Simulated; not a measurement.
BS+, multiplicity 3 (lowest of 2S+1 = 1, 3, 5 at CCSD(T)/def2-TZVPP on PBE0 minima; our sources give no spin for the ground state, which may be another), most abundant isotopes (11.0093 and 31.9721 u). Constants from fifth-degree fits in 1/R to seven points on the lowest solution found; no spin–orbit coupling, no relativity up to Kr; ω_e x_e and α_e move by some per cent with the fit.

Frozen-core correlation. CBS: X⁻³ extrapolation of the correlation energy, Hartree–Fock from the larger set.

The values were computed with an electronic-structure code. Values without a source in brackets are computed.

```tsv
level	r_e (Å)	ω_e (cm⁻¹)	ω_e x_e (cm⁻¹)	α_e (cm⁻¹)
PBE/def2-TZVPP	1.7179	951.1	6.67	0.00629
CCSD(T)/CBS(aug-cc-pV(T+d)Z, aug-cc-pV(Q+d)Z)	1.7084	966.1	7.44	0.00658
```

Question: Derive the rotational constants, the centrifugal constant, the fundamental, the zero-point energy and the force constant.

Answer: 
μ = 8.18937 u.
- PBE/def2-TZVPP: B_e = 16.8576/(μ r_e²) = 0.69752 cm⁻¹; B₀ = B_e − α_e/2 = 0.69438 cm⁻¹; D = 4B_e³/ω_e² = 1.50e-06 cm⁻¹; fundamental ω_e − 2ω_e x_e = 938 cm⁻¹; zero-point energy ω_e/2 − ω_e x_e/4 = 474 cm⁻¹; k = μ(2πcω_e)² = 436 N/m
- CCSD(T)/CBS(aug-cc-pV(T+d)Z, aug-cc-pV(Q+d)Z): B_e = 16.8576/(μ r_e²) = 0.70530 cm⁻¹; B₀ = B_e − α_e/2 = 0.70202 cm⁻¹; D = 4B_e³/ω_e² = 1.50e-06 cm⁻¹; fundamental ω_e − 2ω_e x_e = 951 cm⁻¹; zero-point energy ω_e/2 − ω_e x_e/4 = 481 cm⁻¹; k = μ(2πcω_e)² = 450 N/m
